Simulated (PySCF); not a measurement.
Predicted microwave data (PBE0-D3(BJ)/def2-SVP geometry optimisation, gas phase (PySCF 2.14.0)) for one isomer of C6H9NS:

* Rotational constants: A = 4332, B = 982.2, C = 853.0 MHz
* Dipole components: |μa| = 0.17 D, |μb| = 1.17 D, |μc| = 0.14 D
* Inertial defect: -38.68 u·Å²
* κ: -0.93

Task: Which candidate fits, each taken in the one conformer that was computed?
A. `CN(C)c1cccs1`
B. `[CH3:1][C@@H:2]([SH:3])[C@@H:4]1[CH2:5][C@H:6]1[C:7]#[N:8]` with C1–C2–S3–H 61°, C1–C2–C4–C5 154°
C. `[H]/[N:1]=[CH:2]\[C@H:3]1[CH2:4][CH2:5][C:6](=[S:7])[CH2:8]1` with N1–C2–C3–C4 116°, C2–C3–C4–C5 83°, C3–C4–C5–C6 28°, C4–C5–C6–S7 171°, C5–C6–C8–C3 -14°
D. `[CH3:1][CH:2]([CH3:3])[c:4]1[cH:5][cH:6][s:7][n:8]1` with C1–C2–C4–C5 -63°
E. `[CH3:1][CH2:2][CH2:3][c:4]1[n:5][cH:6][cH:7][s:8]1` with C1–C2–C3–C4 -179°, C2–C3–C4–N5 107° (2-propylthiazole)

Result: E. It is CCCc1nccs1, a near-prolate asymmetric top, point group C1. The candidates at the same level (rigid rotor, commonest isotopes):

```csv
SMILES,A (MHz),B (MHz),C (MHz),μa (D),μb (D),μc (D),Δ (u·Å²),point group,rotor
CN(C)c1cccs1,3381,1439,1027,1.91,0.19,0.27,-8.37,C1,asymmetric top
CC(C)c1ccsn1,3927,1072,1030,0.51,2.19,0.00,-109.29,Cs,near-prolate asymmetric top
[H]/N=C\[C@H]1CCC(=S)C1,3620,986.2,889.0,0.92,2.26,1.91,-83.54,C1,near-prolate asymmetric top
CCCc1nccs1,4332,982.2,853.0,0.17,1.17,0.14,-38.68,C1,near-prolate asymmetric top
C[C@@H](S)[C@@H]1C[C@H]1C#N,3815,849.7,749.5,2.74,0.05,1.08,-52.96,C1,near-prolate asymmetric top
```

`[H]/N=C\[C@H]1CCC(=S)C1` has A 16 % too low; `C[C@@H](S)[C@@H]1C[C@H]1C#N` has B 13 % too low; `CN(C)c1cccs1` has B 47 % too high; `CC(C)c1ccsn1` has C 21 % too high. No structure here is proved a minimum.

Run times: 5 timed runs behind this (PBE0-D3(BJ)/def2-SVP geometry optimisation; inputs of 17 atoms) needed 69 s to 2.2 min of wall time each (median 74 s), on one thread of Intel Xeon Platinum 8375C (where recorded). Some hosts were shared, so the times are rough.
